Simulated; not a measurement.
Species: Cm91+. Configuration: [He] 2s2 2p1. All-electron calculation, scalar-relativistic Kohn-Sham, r2SCAN, spin-polarised, spherical densities, finite nucleus; open shells are filled with parallel spins first (spin-orbit coupling, left out, can overturn this in heavy ions); meta-GGA in the generalised Kohn-Sham scheme; Fermi nuclear charge, rms radius 5.8153 fm. Program: a radial shooting solver on a logarithmic mesh with Libxc functionals.

Unscreened Slater integrals over Kohn-Sham orbitals (eV). They are taken over the spin-up orbitals.

F0(2p,2p): 510.59
F2(2p,2p): 240.41
F0(2p,2s): 487.02
G1(2p,2s): 283.17
F0(2p,1s): 698.53
G1(2p,1s): 134.32
F0(2s,2s): 473.81
F0(2s,1s): 680.11
G0(2s,1s): 76.156
F0(1s,1s): 2054.4

Derived for the open shells (J is the average intra-shell exchange parameter used in DFT+U). 2p: J = F2/5 = 48.08 eV.

Timing: the run behind this needed 0.06 s of wall time on one thread (processor not recorded).
